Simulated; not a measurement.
Input:

Input:
```yaml
crystal:
  periodic: [false, false, false]
  atoms:
    - {symbol: F, position_ang: [0.08932389, -0.02403281, -0.83908629]}
    - {symbol: Ge, position_ang: [-0.02653906, 0.04356679, 0.85968125]}
basis:
  gaussian:
    orbitals: def2-TZVP
hamiltonian:
  xc: b3lyp
  dispersion: d3bj
total_charge: 1
relax: {f_tol: 0.002, max_steps: 150}
```

**Question.** Predict the final energy.

**Answer.** -2176.65619 Eh (B3LYP-D3(BJ)/def2-TZVP). The basis has 79 functions.
